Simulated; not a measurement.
All-electron atom: the astatine ion At+ in [Hg] 6p4. Calculated with a radial shooting solver on a logarithmic mesh with Libxc functionals: scalar-relativistic Kohn-Sham, LDA (Slater exchange, Perdew-Wang correlation), spin-polarised, spherical densities, point nucleus; open shells are filled with parallel spins first (spin-orbit coupling, left out, can overturn this in heavy ions). Some entries of the table are withheld. Estimate them.

| orbital | occ. | eigenvalue (hartree) | <1/r> (bohr^-1) | <r> (bohr) |
|---|---|---|---|---|
| 1s up | 1 | -3523.526 | 107.3 | 0.01529 |
| 1s down | 1 | -3523.524 | 107.3 | 0.01529 |
| 2s up | 1 | -639.0946 | 25.23 | 0.06431 |
| 2s down | 1 | -639.0938 | 25.23 | 0.06431 |
| 2p up | 3 | -543.6311 | 21.85 | 0.05884 |
| 2p down | 3 | -543.6300 | 21.85 | 0.05884 |
| 3s up | 1 | -156.1689 | 9.338 | 0.1660 |
| 3s down | 1 | -156.1679 | 9.338 | 0.1660 |
| 3p up | 3 | -129.0988 | 8.369 | 0.1686 |
| 3p down | 3 | -129.0977 | 8.369 | 0.1686 |
| 3d up | 5 | -102.7574 | 7.832 | 0.1529 |
| 3d down | 5 | -102.7565 | 7.832 | 0.1529 |
| 4s up | 1 | -37.00558 | 4.042 | 0.3634 |
| 4s down | 1 | -37.00404 | 4.042 | 0.3634 |
| 4p up | 3 | -28.14146 | 3.611 | 0.3887 |
| 4p down | 3 | -28.13979 | 3.611 | 0.3887 |
| 4d up | 5 | -18.28420 | 3.254 | 0.4066 |
| 4d down | 5 | -18.28237 | 3.255 | 0.4066 |
| 4f up | 7 | -7.49216 | 2.883 | 0.4178 |
| 4f down | 7 | -7.49018 | 2.883 | 0.4178 |
| 5s up | 1 | -7.19419 | 1.747 | 0.7878 |
| 5s down | 1 | -7.19000 | 1.747 | 0.7877 |
| 5p up | 3 | -4.62818 | 1.501 | 0.8948 |
| 5p down | 3 | -4.62336 | 1.502 | 0.8943 |
| 5d up | 5 | (1) | 1.170 | 1.124 |
| 5d down | 5 | (2) | 1.174 | 1.119 |
| 6s up | 1 | -1.05155 | 0.6721 | 1.919 |
| 6s down | 1 | -1.01447 | 0.6766 | 1.912 |
| 6p up | 3 | -0.55735 | 0.5152 | 2.461 |
| 6p down | 1 | -0.51684 | 0.5126 | 2.482 |

Answer. 
(1) 5d up eigenvalue (hartree): -1.79327
(2) 5d down eigenvalue (hartree): -1.78318

Time and hardware: the run behind this needed 0.33 s (wall time) on one thread of Arm Neoverse V2. The host was shared, so the time is rough.
